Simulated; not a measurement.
`[CH3][Zn][CH2]Cl` → `[CH2]` (triplet) + `Cl[CH2][ZnH]`  (formal loss of a carbene)

Calculated with an electronic-structure code (gas phase, PBE0-D4/def2-TZVP geometries, no zero-point term in ΔE). CCSD(T)/CBS adds triple-zeta CCSD(T) − MP2 to the extrapolated MP2 energy (def2 sets, frozen cores). This one scheme is used for every species. Functionals use def2-TZVPP. B3LYP here is the variant with VWN-RPA as its local correlation; programs differ in this. Triplets are unrestricted, without spin–orbit coupling. Scalar relativity is left out up to krypton. One conformer a species, not always the lowest.

```csv
level,ΔE (eV),difference from CCSD(T)/CBS
PBE-D4,4.89,0.03
r2SCAN-D4,4.60,-0.26
PBE0-D4,4.78,-0.08
B3LYP-D4,4.73,-0.13
ωB97X-V,4.90,0.04
ωB97M-V,4.83,-0.03
B2PLYP,4.75,-0.11
PBE,4.85,-0.01
r2SCAN,4.59,-0.27
PBE0,4.75,-0.11
B3LYP,4.66,-0.20
HF/def2-TZVPP,3.19,-1.67
MP2/def2-TZVPP,4.90,0.04
SCS-MP2/def2-TZVPP,4.86,0.00
CCSD/def2-TZVPP,4.58,-0.28
CCSD(T)/def2-TZVPP,4.71,-0.15
HF/def2-QZVPP,3.19,-1.67
MP2/def2-QZVPP,4.99,0.13
SCS-MP2/def2-QZVPP,4.96,0.10
HF/CBS(def2),3.20,-1.66
MP2/CBS(def2),5.05,0.19
CCSD/CBS(def2),4.73,-0.13
CCSD(T)/CBS,4.86,0
```

Largest T1 diagnostic among the species: 0.014.

The D4 term adds +0.06 eV with B3LYP and +0.03 eV with PBE0; it sums over pairs of atoms, weighted by their polarisabilities, and B3LYP, whose exchange is more repulsive, gets the larger term. In def2-TZVPP, CCSD(T) changes the Hartree–Fock value by +1.52 eV (the triples alone add +0.13 eV) and MP2 by +1.71 eV.

Wall times of runs on species here (3 to 9 atoms): CCSD(T)/def2-TZVPP single point, 1 s on 2 threads; B3LYP-D4/def2-TZVPP single point (3 runs), 0.66 to 8 s each on 2 to 4 threads; wB97X-V/def2-TZVPP single point (3 runs), 0.96 to 13 s each on 2 to 4 threads; PBE0-D4/def2-TZVP vibrational analysis (2 runs), 1.9 to 59 s each on 2 threads. They ran on various AMD EPYC and Arm Neoverse processors. The hosts were shared, so the times are rough. The program was a development build.
